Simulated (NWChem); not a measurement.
```json
[
 {"": "A", "SMILES": "B(N)(F)C(F)=C", "formula": "C2H4BF2N", "geometry optimised at": "PBE-D3(BJ)/def2-SVP"},
 {"": "B", "SMILES": "C=C1CNC1", "formula": "C4H7N", "geometry optimised at": "B3LYP/6-31G* (spherical d)"},
 {"": "C", "SMILES": "C#CCS", "formula": "C3H4S", "geometry optimised at": "B3LYP/6-31G* (spherical d)"},
 {"": "D", "SMILES": "C[N+]#[C-]->[Au][OH]", "formula": "C2H4AuNO", "geometry optimised at": "PBE0/def2-SVP"}
]
```

### Question
Rank by dipole moment, lowest first, as NWChem gives it at TPSS/def2-SVP; def2 core potentials past Kr. Flexible species stand in one conformer each, which need not be the lowest.

### Answer
B (1.28 D), C (1.56 D), A (3.54 D), D (7.20 D)
